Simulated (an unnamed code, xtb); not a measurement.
## Redistribution: CH2BrF + C3H5F → CH3Br + C3H4F2

Species: CH2BrF (bromofluoromethane) `FCBr`, singlet; C3H5F `FC1CC1`, singlet; CH3Br (bromomethane) `CBr`, singlet; C3H4F2 `FC1(F)CC1`, singlet. The partners trade F for H; both sit on C, so the bond types are kept.

Shapes, held fixed at every level: PBE0-D4/def2-TZVP. Programs: unnamed code, xtb 6.7.1. The zero-point and thermal change to 298 K, harmonic and unscaled (PBE0-D4/def2-TZVP), is -2.9 kJ/mol.

| level | kind | ΔH(298 K) (kJ/mol) | less CCSD(T)/def2-TZVPP | core time (sum over the molecules) |
| --- | --- | --- | --- | --- |
| GFN2-xTB | semi-empirical | -28.8 | +7.8 | – |
| HF/def2-SVP | Hartree–Fock | -45.7 | -9.1 | – |
| PBE-D4/def2-TZVPP | GGA | -32.0 | +4.6 | 16 s |
| PBE0-D4/def2-TZVPP | global hybrid | -35.7 | +0.9 | 16 s |
| wB97X-V/def2-TZVPP | range-separated hybrid | -36.5 | +0.1 | 46 s |
| B2PLYP/def2-TZVPP | double hybrid | -33.9 | +2.7 | 30 s |
| MP2/def2-TZVPP | perturbation theory | -35.7 | +0.9 | – |
| CCSD(T)/def2-SVP | coupled cluster or CI | -45.5 | -8.9 | 18 s |
| CCSD(T)/def2-TZVPP | coupled cluster or CI | -36.6 | 0.0 | 5.7 min |

The highest level, CCSD(T)/def2-TZVPP, gives ΔH(298 K) = -36.6 kJ/mol; the levels span -45.7 to -28.8. The column of differences is taken from that level and isn't an error. No measured value is set beside it here. Relativity is left out for Br. Outer-core shells of Br are correlated, in sets that cover them unevenly. Core time is wall time times threads, on shared x86 and Arm servers, and rough.

Run times: 41 timed runs behind this, on 1 to 2 threads of various Arm Neoverse and Intel Xeon processors (where recorded). Of these: PBE0-D4/def2-TZVP vibrational analysis in the unnamed code (4 runs, 5 to 9 atoms), 14 s to 2.3 min each on 2 threads. Each time covers all that its run computed. Some hosts were shared, so the times are rough. The unnamed code was a development build.
